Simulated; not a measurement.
The numbers below are computed, except where a source is named.
Pb2+, 80 electrons, occupied as [Hg]. Level of theory: Dirac Kohn-Sham, BLYP, spin-unpolarised, spherical densities, point nucleus (a radial shooting solver on a logarithmic mesh with Libxc functionals).

Radial electron density D(r) = 4 pi r^2 rho(r):

| r (bohr) | D(r) (e/bohr) |
|---|---|
| 0.003119 | 55.96 |
| 0.003603 | 65.09 |
| 0.004194 | 75.36 |
| 0.004883 | 85.89 |
| 0.005639 | 95.64 |
| 0.006564 | 105.1 |
| 0.007581 | 112.5 |
| 0.008826 | 117.9 |
| 0.01019 | 120.4 |
| 0.01187 | 120.0 |
| 0.0137 | 117.0 |
| 0.01595 | 112.3 |
| 0.01842 | 108.2 |
| 0.02145 | 106.4 |
| 0.02477 | 109.1 |
| 0.02884 | 117.3 |
| 0.03357 | 130.0 |
| 0.03877 | 142.9 |
| 0.04514 | 152.3 |
| 0.05213 | 153.5 |
| 0.06068 | 145.6 |
| 0.07008 | 133.3 |
| 0.08159 | 123.3 |
| 0.09422 | 123.0 |
| 0.1097 | 132.7 |
| 0.1267 | 143.1 |
| 0.1475 | 143.2 |
| 0.1717 | 126.5 |
| 0.1983 | 102.6 |
| 0.2308 | 84.66 |
| 0.2666 | 83.40 |
| 0.3103 | 92.73 |
| 0.3584 | 97.24 |
| 0.4172 | 87.43 |
| 0.4819 | 67.57 |
| 0.561 | 46.49 |
| 0.6479 | 33.66 |
| 0.7542 | 27.62 |
| 0.871 | 24.78 |
| 1.014 | 21.20 |
| 1.18 | 16.40 |
| 1.363 | 11.77 |
| 1.587 | 7.740 |
| 1.833 | 4.967 |
| 2.134 | 2.950 |
| 2.464 | 1.673 |
| 2.869 | 0.8192 |
| 3.313 | 0.3599 |
| 3.857 | 0.1242 |
| 4.455 | 0.03591 |
| 5.186 | 0.007201 |
| 5.989 | 0.001141 |
| 6.972 | 0.0001106 |

D(r) has 4 maxima, at r = 0.0108, 0.0493, 0.137, 0.353 bohr, and minima at 0.0213, 0.0877, 0.250 bohr, inside which lie 2.04, 10.99, 30.05 electrons.

The calculation behind this needed 0.18 s of wall time on one thread (processor not recorded).
